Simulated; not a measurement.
Q: The mean radii <r> (bohr) of the occupied orbitals of an atom or ion are listed with their occupations. Method: Dirac Kohn-Sham, Wu-Cohen GGA, spin-unpolarised, spherical densities, finite nucleus; Fermi nuclear charge, rms radius of each element as measured or else 0.836 A^(1/3) + 0.57 fm; computed with a radial shooting solver on a logarithmic mesh with Libxc functionals.

| orbital | occ. | <r> |
|---|---|---|
| 1s1/2 | 2 | 0.01344 |
| 2s1/2 | 2 | 0.05562 |
| 2p1/2 | 2 | 0.04494 |
| 2p3/2 | 4 | 0.05531 |
| 3s1/2 | 2 | 0.1449 |
| 3p1/2 | 2 | 0.1359 |
| 3p3/2 | 4 | 0.1546 |
| 3d3/2 | 4 | 0.1332 |
| 3d5/2 | 6 | 0.1387 |
| 4s1/2 | 2 | 0.3146 |
| 4p1/2 | 2 | 0.3126 |
| 4p3/2 | 4 | 0.3494 |
| 4d3/2 | 4 | 0.3456 |
| 4d5/2 | 6 | 0.3566 |
| 4f5/2 | 6 | 0.3448 |
| 4f7/2 | 8 | 0.3502 |
| 5s1/2 | 2 | 0.6537 |
| 5p1/2 | 2 | 0.6788 |
| 5p3/2 | 4 | 0.7580 |
| 5d3/2 | 4 | 0.8464 |
| 5d5/2 | 6 | 0.8744 |
| 6s1/2 | 2 | 1.440 |
| 6p1/2 | 2 | 1.610 |
| 6p3/2 | 4 | 1.856 |
| 5f5/2 | 1.71429 | 1.393 |
| 7s1/2 | 2 | 3.972 |
| 5f7/2 | 2.28571 | 1.444 |
| 6d3/2 | 0.4 | 3.101 |
| 6d5/2 | 0.6 | 3.330 |

Name the element and its charge. Open shells, if any, are shared by 2j + 1.

A: Z = 93, neptunium, charge 0: Np in [Rn] 5f4 6d1 7s2. The 1s radius gives Z: for a bare nucleus <r> = (2 gamma + 1)/(2Z) with gamma = sqrt(1 - (Z/c)^2), 0.01327 bohr for Z = 93, and screening makes it slightly larger (0.01344 here). The occupations add up to 93, and the charge is Z minus that.

Time and hardware: the calculation behind this took 0.27 s of wall time on one thread (processor not recorded).
